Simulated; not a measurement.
`C[SiH2]SSC`. The species carries charge 0 and has multiplicity 1.

Cartesian coordinates in Å:
```
C 1.7587 0.9696 1.1674
Si 1.0425 -0.6653 0.6405
S -1.0334 -0.8410 1.1660
S -1.7327 0.6630 -0.0549
C -2.0983 -0.2301 -1.5747
H 1.7078 1.0815 2.2522
H 1.2049 1.7893 0.7057
H 2.8049 1.0422 0.8583
H 1.7106 -1.8010 1.3344
H 1.1736 -0.8493 -0.8299
H -1.1960 -0.6789 -1.9895
H -2.4865 0.5132 -2.2752
H -2.8559 -0.9933 -1.4003
```

(1) What are the harmonic wavenumbers in cm⁻¹ at PBE0-D4/def2-TZVP (finite differences of forces, unscaled)? (An estimate is asked.)

(2) Is this a minimum?

(3) Give the ideal-gas thermochemistry at 298.15 K and 1 bar (rigid rotor, harmonic oscillator; point group C1, symmetry number 1).

(4) And at 400, 500, 600, 800 and 1000 K?

## Answers

(1) The calculation gave: 71, 87, 119, 164, 181, 210, 248, 468, 504, 522, 662, 693, 723, 743, 883, 893, 934, 971, 973, 1271, 1338, 1442, 1446, 1451, 1470, 2206, 2212, 3052, 3054, 3137, 3146, 3149, 3160.

(2) Yes, all 33 modes are real.

(3) Zero-point energy 248.7 kJ/mol; H(298) − E = 274.2 kJ/mol; entropy 385.1 J/(mol·K), of which translation 169.0, rotation 117.7, vibration 98.4; G(298) − E = 159.3 kJ/mol. Modes under 100 cm⁻¹ are hindered rotations or soft bends, so the harmonic entropy is rough.

(4) 
| T (K) | H − E (kJ/mol) | S (J/mol/K) | G − E (kJ/mol) |
| --- | --- | --- | --- |
| 400 | 288.8 | 427.1 | 117.9 |
| 500 | 305.3 | 464.0 | 73.3 |
| 600 | 323.7 | 497.5 | 25.2 |
| 800 | 364.8 | 556.4 | -80.3 |
| 1000 | 410.4 | 607.1 | -196.8 |

Wall-clock times of runs on this molecule (13 atoms): PBE0-D4/def2-TZVP relaxation, 17 s; PBE0-D4/def2-TZVP vibrational analysis, 88 s. They ran on one NVIDIA H100 GPU, with 2 threads of AMD EPYC 7R13. The hosts and some GPUs were shared, and the program was a development build.
